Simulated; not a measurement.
Species: Pa+. Configuration: [Rn] 5f2 7s2. Calculated with a radial shooting solver on a logarithmic mesh with Libxc functionals: scalar-relativistic Kohn-Sham, PBE, spin-polarised, spherical densities, finite nucleus; open shells are filled with parallel spins first (spin-orbit coupling, left out, can overturn this in heavy ions); Fermi nuclear charge, rms radius 5.6995 fm.

X-ray form factor f0, the Fourier transform of the density (f0(0) = 90):

sin(theta)/lambda (1/angstrom),f0 (electrons)
0.05,88.518
0.1,84.903
0.15,80.533
0.2,76.120
0.25,71.864
0.3,67.852
0.4,60.752
0.5,54.795
0.6,49.672
0.8,41.280
1,34.879
1.25,28.708
1.5,23.828
2,17.320

Cost: the run behind this took 0.45 s of wall time on one thread (processor not recorded).
